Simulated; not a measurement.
Ti₄C₄. Charge 0, multiplicity 3. Geometry PBE0-D4/def2-SVP; atoms count from 1.

| atom | x (Å) | y (Å) | z (Å) |
| --- | --- | --- | --- |
| Ti1 | 0.475 | 2.192 | -0.609 |
| Ti2 | -0.851 | -0.036 | -1.011 |
| Ti3 | -0.314 | 0.355 | 1.556 |
| Ti4 | 1.050 | -1.457 | -0.153 |
| C5 | -1.799 | -0.517 | 0.771 |
| C6 | -0.747 | -1.408 | 0.563 |
| C7 | 1.069 | 0.540 | 0.161 |
| C8 | 1.117 | 0.332 | -1.277 |

The charge 0 triplet is spin-contaminated (final ⟨S²⟩ up to 2.22, 2.00 for a pure state). The structure comes from a short search, and lower isomers may exist.

Question: Estimate the Mulliken populations from the PBE0/def2-TZVP orbitals of the program.

Answer: 
```json
{"atom": "Ti1", "charge (e)": "0.21", "spin (α − β)": "1.29", "d electrons": "2.57"}
{"atom": "Ti2", "charge (e)": "0.53", "spin (α − β)": "-0.11", "d electrons": "2.64"}
{"atom": "Ti3", "charge (e)": "0.52", "spin (α − β)": "0.01", "d electrons": "2.68"}
{"atom": "Ti4", "charge (e)": "0.45", "spin (α − β)": "1.24", "d electrons": "2.72"}
{"atom": "C5", "charge (e)": "-0.49", "spin (α − β)": "0.02", "d electrons": "–"}
{"atom": "C6", "charge (e)": "-0.30", "spin (α − β)": "-0.17", "d electrons": "–"}
{"atom": "C7", "charge (e)": "-0.43", "spin (α − β)": "-0.12", "d electrons": "–"}
{"atom": "C8", "charge (e)": "-0.50", "spin (α − β)": "-0.17", "d electrons": "–"}
```
Mulliken values and Mayer orders depend strongly on the basis.

Question: Where does the spin sit?

Answer: Summed by element: Ti 2.43, C -0.43, of 2 unpaired in all. Largest on single atoms: Ti1 1.29, Ti4 1.24, C8 -0.17.

Question: And the Mayer bond orders between bonded heavy atoms (over 0.3)?

Answer: Ti1–Ti2 0.88 (2.62 Å); Ti1–Ti3 0.69 (2.95 Å); Ti1–C7 0.92 (1.92 Å); Ti1–C8 0.76 (2.08 Å); Ti2–Ti3 0.58 (2.65 Å); Ti2–Ti4 0.79 (2.52 Å); Ti2–C5 0.82 (2.07 Å); Ti2–C6 0.51 (2.09 Å); Ti2–C7 0.30 (2.32 Å); Ti2–C8 0.78 (2.02 Å); Ti3–Ti4 0.55 (2.84 Å); Ti3–C5 1.27 (1.89 Å); Ti3–C6 0.63 (2.07 Å); Ti3–C7 0.80 (1.97 Å); Ti4–C6 1.15 (1.94 Å); Ti4–C7 0.65 (2.02 Å); Ti4–C8 0.72 (2.11 Å); C5–C6 1.12 (1.39 Å); C7–C8 0.77 (1.45 Å).
